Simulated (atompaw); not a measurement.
## Which change was made? (Pu, PAW (atompaw))

plutonium, PAW, made with atompaw 4.2.0.5 (PBE, scalar-relativistic). Core [Xe] 4f14 5d10, reference 5f6 6s2 6p6 6d0 7s2 7p0. Waves: 6s (bound): rc 1.70 bohr; 7s (bound): rc 2.80 bohr; 6p (bound): rc 2.50 bohr; 7p (bound, empty): rc 3.00 bohr; 6d (bound, empty): rc 3.00 bohr; 6d channel at 0.5 Ry: rc 3.00 bohr; 5f (bound): rc 3.00 bohr; 5f channel at 0.2 Ry: rc 1.75 bohr. Local part: bessel scheme, radius 2.80 bohr. Core correction: smooth core density matched at 2.95 bohr. Augmentation charge: besselshape compensation charge, radius 2.35 bohr; PAW radius 3.00 bohr; waves and projectors: custom polynom gramschmidtortho.

Cutoffs, loose and tight: the cutoffs (Ry, on a coarse ladder) from which the occupation-weighted sum of valence levels, in a spherical-Bessel basis at the reference potential, stays within 10 and 1 mRy of its value at 400 Ry. They see the waves, projectors and local potential, not the compensation charge or the core.

The base gives: outcome: generated; cutoff, loose: 21 Ry; cutoff, tight: 35 Ry; bound ghosts: none.

Task: After one change the result is: outcome: generated; cutoff, loose: 10 Ry; cutoff, tight: 18 Ry; bound ghosts: none. Which change was it?
A. all radii scaled by about 1.06 (s 1.80, p 2.64, d 3.18, f 3.18 bohr); local potential bessel scheme, radius 2.96 bohr; augmentation besselshape compensation charge, radius 2.48 bohr; PAW radius 3.18 bohr; waves and projectors: custom polynom gramschmidtortho; core correction smooth core density matched at 3.12 bohr
B. all radii scaled by about 1.17 (s 1.98, p 2.92, d 3.50, f 3.50 bohr); local potential bessel scheme, radius 3.26 bohr; augmentation besselshape compensation charge, radius 2.74 bohr; PAW radius 3.50 bohr; waves and projectors: custom polynom gramschmidtortho; core correction smooth core density matched at 3.44 bohr
C. all radii scaled by about 1.28 (s 2.18, p 3.20, d 3.84, f 3.84 bohr); local potential bessel scheme, radius 3.60 bohr; augmentation besselshape compensation charge, radius 3.02 bohr; PAW radius 3.84 bohr; waves and projectors: custom polynom gramschmidtortho; core correction smooth core density matched at 3.78 bohr

Result: C. The others give: all radii scaled by about 1.17 (s 1.98, p 2.92, d 3.50, f 3.50 bohr); local potential bessel scheme, radius 3.26 bohr; augmentation besselshape compensation charge, radius 2.74 bohr; PAW radius 3.50 bohr; waves and projectors: custom polynom gramschmidtortho; core correction smooth core density matched at 3.44 bohr → outcome: generated; cutoff, loose: 12 Ry; cutoff, tight: 18 Ry; bound ghosts: none | all radii scaled by about 1.06 (s 1.80, p 2.64, d 3.18, f 3.18 bohr); local potential bessel scheme, radius 2.96 bohr; augmentation besselshape compensation charge, radius 2.48 bohr; PAW radius 3.18 bohr; waves and projectors: custom polynom gramschmidtortho; core correction smooth core density matched at 3.12 bohr → outcome: generated; cutoff, loose: 18 Ry; cutoff, tight: 30 Ry; bound ghosts: none.

Cost: 4 timed runs behind this took 18 to 19 s of wall time each, on one thread (processor not recorded).
